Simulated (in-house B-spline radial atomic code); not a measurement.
Whole-atom quantities along the 77-electron series, configuration [Xe] 4f14 5d9. Breit and QED terms are first order and not part of the total energy; the density at the nucleus is averaged over the nuclear charge. Computed with a B-spline radial code for spherical atoms: Dirac-Hartree-Fock, average of the configuration, finite nuclei.

For ions that NIST doesn't list, the configuration is carried over from the isoelectronic series.

```csv
ion,Z,E/Z² (Eh),Σ<r²> (bohr²),n(0)/Z³ (bohr⁻³),Lamb diamagnetic shielding (ppm),repulsion over attraction,Breit energy (eV),vacuum polarisation (eV),Dirac less non-relativistic energy (Eh)
Fm23+,100,-3.4682,11.634,10.454,15972.1,0.11809,1352.24,-360.86,-3580.61
Md24+,101,-3.4888,11.182,11.035,16269.9,0.11669,1403.63,-384.69,-3761.95
No25+,102,-3.5096,10.758,11.657,16574.3,0.11528,1456.69,-410.18,-3951.49
Lr26+,103,-3.5306,10.357,12.259,16884.6,0.11389,1511.4,-437.17,-4149.1
Rf27+,104,?,?,?,?,?,?,?,?
Db28+,105,?,?,?,?,?,?,?,?
Sg29+,106,?,?,?,?,?,?,?,?
Bh30+,107,-3.6164,8.9626,15.401,18205,0.10826,1749.04,-566.99,-5035.38
Hs31+,108,-3.6385,8.6582,16.364,18556.9,0.10685,1813.5,-605.7,-5282.97
Mt32+,109,-3.6607,8.369,17.252,18916.2,0.10544,1879.97,-646.45,-5540.54
Ds33+,110,-3.6833,8.0939,18.251,19286.1,0.10403,1948.74,-690.45,-5810.25
Rg34+,111,-3.7062,7.832,19.412,19668,0.10261,2019.99,-738.25,-6093.14
Cn35+,112,-3.7294,7.5824,20.602,20060.3,0.10119,2093.64,-789.31,-6388.5
Fl37+,114,-3.7769,7.117,23.275,20882.1,0.098344,2248.85,-903.5,-7020.91
Mc38+,115,-3.8013,6.8997,24.828,21314.1,0.096908,2330.74,-967.73,-7359.96
Lv39+,116,-3.8261,6.692,26.422,21759.3,0.095473,2415.52,-1036.42,-7714.07
Ts40+,117,-3.8513,6.4931,28.197,22221,0.094028,2503.53,-1110.96,-8085.42
Og41+,118,-3.877,6.3026,30.114,22699.2,0.092578,2594.87,-1191.47,-8474.37
```

(1) Fill in the row of Rf27+.

(2) Fill in the row of Db28+.

(3) Fill in the row of Sg29+.

(4) With what power of Z does the column «Dirac less non-relativistic energy (Eh)» change over this range?

Answers

(1) E/Z² (Eh): -3.5517; Σ<r²> (bohr²): 9.9792; n(0)/Z³ (bohr⁻³): 12.965; Lamb diamagnetic shielding (ppm): 17202.9; repulsion over attraction: 0.11248; Breit energy (eV): 1567.95; vacuum polarisation (eV): -466.34; Dirac less non-relativistic energy (Eh): -4356.15.

(2) E/Z² (Eh): -3.5731; Σ<r²> (bohr²): 9.6218; n(0)/Z³ (bohr⁻³): 13.721; Lamb diamagnetic shielding (ppm): 17528.7; repulsion over attraction: 0.11108; Breit energy (eV): 1626.36; vacuum polarisation (eV): -497.58; Dirac less non-relativistic energy (Eh): -4572.58.

(3) E/Z² (Eh): -3.5946; Σ<r²> (bohr²): 9.2834; n(0)/Z³ (bohr⁻³): 14.532; Lamb diamagnetic shielding (ppm): 17862.6; repulsion over attraction: 0.10967; Breit energy (eV): 1686.7; vacuum polarisation (eV): -531.08; Dirac less non-relativistic energy (Eh): -4798.84.

(4) A fit of the logarithm of its size against log Z from Z = 100 to 118 has slope 5.20. An unscreened hydrogenic electron would give 4 at low Z; screening makes the apparent power larger near the neutral end, and relativity raises it again at high Z.

Time and hardware: 36 timed runs behind this took 0.07 to 2 s of wall time each (median 0.34 s), on one thread (processor not recorded).
